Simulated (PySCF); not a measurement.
Here is a job for PySCF.
```python
from pyscf import gto, scf

mol = gto.Mole()
mol.atom = '''
    C     1.19309028   -0.36928823   -0.01550432
    C    -0.00932706    0.48045677   -0.15550838
    O    -1.20582994   -0.08620026    0.22487613
    H    -1.93007401    0.51802160    0.03896304
    H    -0.03898534    1.28106100   -0.87783908
    H     2.07699739    0.24879310    0.13478836
    H     1.06534748   -1.03511733    0.83459159
    H     1.37077470   -0.99016743   -0.90343665
'''
mol.basis = '3-21g'
mol.spin = 1
mol.verbose = 4
mol.build()

mf = scf.UHF(mol)
mf.kernel()
mf.analyze()
```

What does this run give for the <S^2>, HOMO energy, total energy, dipole moment, nuclear repulsion energy?


The <S^2> is 0.761. The HOMO energy is -8.34 eV. The total energy comes out as -152.5985 Eh and the dipole moment is 1.76 D. The nuclear repulsion energy is 74.9131 Eh.

These values belong to the state on which the SCF converged, which isn't shown to be the lowest.
